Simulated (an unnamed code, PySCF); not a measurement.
Isomers or forms in the set C2B10H12. Isolated molecules, 0 K electronic values unless said otherwise. Each species was relaxed from one start; no search for lower structures was made at this level.

Quantity: electronic energy of isomers of C2H12B10 relative to para-carborane, in kcal/mol.

Level 1: PBE0-D3(BJ)/def2-SVP // B3LYP-D3(BJ)/def2-SVP (PySCF)
Level 2: B3LYP/6-31G* // B3LYP-D3(BJ)/def2-SVP (PySCF)
Level 3: PBE/6-31G* // B3LYP-D3(BJ)/def2-SVP (PySCF)
Level 4: HF/def2-SVP // B3LYP-D3(BJ)/def2-SVP (unnamed code)

```tsv
species	level 2	level 3	level 4
ortho-carborane	19.1	17.9	20.7
meta-carborane	2.85	2.79	2.13
```

Task: What does level 1 give for each?

Result: 
- ortho-carborane: 19.3
- meta-carborane: 2.85
